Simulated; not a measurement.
Reactions of `N[SiH2]BF`.

Calculated with an electronic-structure code (gas phase, PBE0-D4/def2-TZVP geometries, no zero-point term in ΔE). CBS: MP2 limit from def2 TZ/QZ plus the TZ coupled-cluster correction, frozen cores. This one scheme is used for every species. For Ge outer-core shells are correlated without core-valence functions, which leaves a few kJ/mol of doubt a bond. Scalar relativity is left out up to krypton. One conformer a species, not always the lowest. Close contacts that the SMILES don't draw, and that count in the energies: H···Al 1.86 Å in `N[SiH2]B[CH2][AlH2]`.

**Question.** Order these by ΔE at CCSD(T)/CBS, lowest first. (Estimate.)
A. `N[SiH2]BF` + `BN(C)[SiH2]Cl` → `BN(C)[SiH2]N` + `FB[SiH2]Cl`
B. `N[SiH2]BF` + `[SH][GeH3]` → `N[SiH2][S][GeH3]` + `BF`
C. `N[SiH2]BF` + `[CH3][Zn][CH2][AlH2]` → `N[SiH2]B[CH2][AlH2]` + `[CH3][Zn][F]`
D. `N[SiH2]BF` + `NCC1CC1` → `NC[SiH2]BF` + `NC1CC1`
E. `N[SiH2]BF` + `B[Si](O)(F)[SiH3]` → `N[SiH]([SiH3])BF` + `B[SiH](O)F`
F. `N[SiH2]BF` + `COCN` → `FB[SiH3]` + `NCOCN`
G. `N[SiH2]BF` + `NB(F)Cl` → `N[SiH](Cl)BF` + `NBF`
H. `N[SiH2]BF` + `B1N[SiH2]1` → `B[SiH2]N` + `FB1N[SiH2]1`

**Answer.** B (-109.1 kJ/mol), G (-38.3 kJ/mol), C (-25.1 kJ/mol), E (-11.5 kJ/mol), A (-3.1 kJ/mol), H (+23.6 kJ/mol), F (+82.2 kJ/mol), D (+95.7 kJ/mol).

Largest T1 diagnostic: 0.016, for `[CH3][Zn][F]`.

Wall times of runs on species here: PBE0-D4/def2-TZVP vibrational analysis (17 runs), 2.1 s to 6.4 min each. They ran on 2 to 4 threads of various AMD EPYC, Arm Neoverse and Intel Xeon processors (where recorded), plus one NVIDIA H100 GPU for one of the runs. Some shared hosts and GPUs; development build.
